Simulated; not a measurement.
The input (input.yaml):

```yaml
crystal:
  periodic: [false, false, false]
  atoms:
    - { symbol: Si, position_ang: [-0.8045, 0.9917, 0.3646] }
    - { symbol: C, position_ang: [-0.0481, -0.5948, -0.0708] }
    - { symbol: S, position_ang: [0.9264, -1.203, 1.2768] }
    - { symbol: Sb, position_ang: [1.9704, -0.3398, -0.8823] }
    - { symbol: H, position_ang: [0.1255, 1.9181, 0.9833] }
    - { symbol: H, position_ang: [-1.3458, 1.6844, -0.8811] }
    - { symbol: H, position_ang: [-1.9526, 0.8001, 1.2709] }
    - { symbol: H, position_ang: [0.46089, -2.00159, 2.30148] }
    - { symbol: H, position_ang: [1.8587, -1.9509, -1.5304] }
basis:
  gaussian: { orbitals: def2-SVP }
hamiltonian:
  xc: pbe0
  dispersion: d4
relax:
  f_tol: 0.02
  max_steps: 50
```

Launched with:

```bash
$ dft run input.yaml --threads 2 --pin off --max-ram 3072MiB --backend cpu --events-out ev --progress --plain --runs-dir out
```

Hardware: 2 threads of Intel(R) Xeon(R) Platinum 8259CL CPU @ 2.50GHz (Skylake/Cascade Lake), with other jobs on the host.

Roughly how long does this run take, and how much memory?

110 s, with a peak of 0.26 GiB, for 18 ionic steps.
